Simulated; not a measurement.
Reactions of C$_{4}$H$_{10}$O$_{2}$ (`CC(O)CCO`).

Calculated with an electronic-structure code (gas phase, PBE0-D4/def2-TZVP geometries, no zero-point term in ΔE). CCSD(T)/CBS adds triple-zeta CCSD(T) − MP2 to the extrapolated MP2 energy (def2 sets, frozen cores). This one scheme is used for every species. Functionals use def2-TZVPP. def2 core potentials past Kr. For As, Ga, Sn outer-core shells are correlated without core-valence functions, which leaves a few kJ/mol of doubt a bond. Scalar relativity is left out up to krypton. One conformer a species, not always the lowest.

```
                                                          reaction  PBE-D4 (kJ/mol)  CCSD/CBS(def2) (kJ/mol)  B2PLYP (kJ/mol)  MP2/CBS(def2) (kJ/mol)  CCSD(T)/CBS(def2) (kJ/mol)
                       `CC(O)CCO` + arsine → `OCC[AsH2]` + ethanol               19                       17               15                      14                          18
                 `CC(O)CCO` + `N[SiH3]` → `CC(O)N[SiH3]` + ethanol               14                       18               14                      20                          19
`CC(O)CCO` + `C[O][Ga]([OH])[O]C` → `C[O][Ga]([O]C)[O]C` + `OCCCO`               87                       89               84                      99                          92
          `CC(O)CCO` + `[OH][SnH2][F]` → `C[O][SnH2][F]` + `OCCCO`               83                       85               81                      93                          87
                              `CC(O)CCO` + H–F → `CC(O)CF` + CH₃OH               53                       58               47                      72                          62
```

Largest T1 diagnostic: 0.014, for `[OH][SnH2][F]`.

Wall-clock times of runs on species here (2 to 16 atoms): PBE-D4/def2-TZVPP single point (14 runs), 0.2 to 8 s each on 2 to 4 threads, plus one NVIDIA H100 GPU for 3 of the runs; PBE0-D4/def2-TZVP vibrational analysis (11 runs), 1.2 s to 3 min each on 2 to 4 threads, plus one NVIDIA H100 GPU for one of the runs. They ran on various AMD EPYC and Arm Neoverse processors (where recorded). Some hosts and some GPUs were shared, and the program was a development build.
